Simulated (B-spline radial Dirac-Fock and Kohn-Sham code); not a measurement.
Method: relativistic Hartree-Fock (Dirac-Fock) wave functions, averaged over the configuration. Computed with an atomic code on a B-spline grid.

Question: This computed X-ray form factor belongs to an atom or ion in its tabulated ground configuration. Which?

```
sin θ/λ (Å⁻¹)     f₀
          0.2  2.000
         0.25  2.000
          0.3  2.000
         0.45  1.999
          0.5  1.999
          1.1  1.994
          1.6  1.987
          1.8  1.984
            2  1.980
```

Answer: Bi⁸¹⁺, with 2 electrons in 1s2. f₀ tends to the number of electrons as s goes to zero, which the first rows give only roughly, and the rate of fall reflects the nuclear charge, 83.

Question: This computed X-ray form factor belongs to an atom or ion in its tabulated ground configuration. Which?

| sin θ/λ (Å⁻¹) | f₀ |
| --- | --- |
| 0.06 | 71.826 |
| 0.09 | 71.610 |
| 0.11 | 71.419 |
| 0.14 | 71.063 |
| 0.67 | 55.324 |
| 0.99 | 43.938 |
| 1.21 | 37.549 |
| 2.19 | 20.796 |
| 2.67 | 16.650 |

Answer: Hs³⁶⁺, with 72 electrons in [Xe] 4f14 5d4. f₀ tends to the number of electrons as s goes to zero, which the first rows give only roughly, and the rate of fall reflects the nuclear charge, 108.

Question: This computed X-ray form factor belongs to an atom or ion in its tabulated ground configuration. Which?

```
sin θ/λ (Å⁻¹)      f₀
          0.1  23.963
          0.2  23.853
         0.25  23.771
          0.3  23.672
          0.4  23.421
          0.9  21.261
            1  20.684
          1.1  20.072
          1.6  16.722
```

Answer: Au⁵⁵⁺, with 24 electrons in [Ar] 3d6. f₀ tends to the number of electrons as s goes to zero, which the first rows give only roughly, and the rate of fall reflects the nuclear charge, 79.

Question: This computed X-ray form factor belongs to an atom or ion in its tabulated ground configuration. Which?

| sin θ/λ (Å⁻¹) | f₀ |
| --- | --- |
| 0.05 | 50.916 |
| 0.1 | 50.666 |
| 0.3 | 48.116 |
| 0.45 | 44.859 |
| 0.8 | 35.132 |
| 0.9 | 32.333 |
| 1.6 | 18.882 |
| 2 | 15.555 |
| 5 | 5.257 |

Answer: Pb³¹⁺, with 51 electrons in [Kr] 4d10 4f5. f₀ tends to the number of electrons as s goes to zero, which the first rows give only roughly, and the rate of fall reflects the nuclear charge, 82.

Question: This computed X-ray form factor belongs to an atom or ion in its tabulated ground configuration. Which?

```tsv
sin θ/λ (Å⁻¹)	f₀
0.15	32.891
0.25	32.698
0.35	32.413
0.4	32.237
0.45	32.040
0.5	31.823
1.1	27.974
2.5	17.425
3	14.654
```

Answer: Rf⁷¹⁺, with 33 electrons in [Ar] 3d10 4s2 4p3. f₀ tends to the number of electrons as s goes to zero, which the first rows give only roughly, and the rate of fall reflects the nuclear charge, 104.
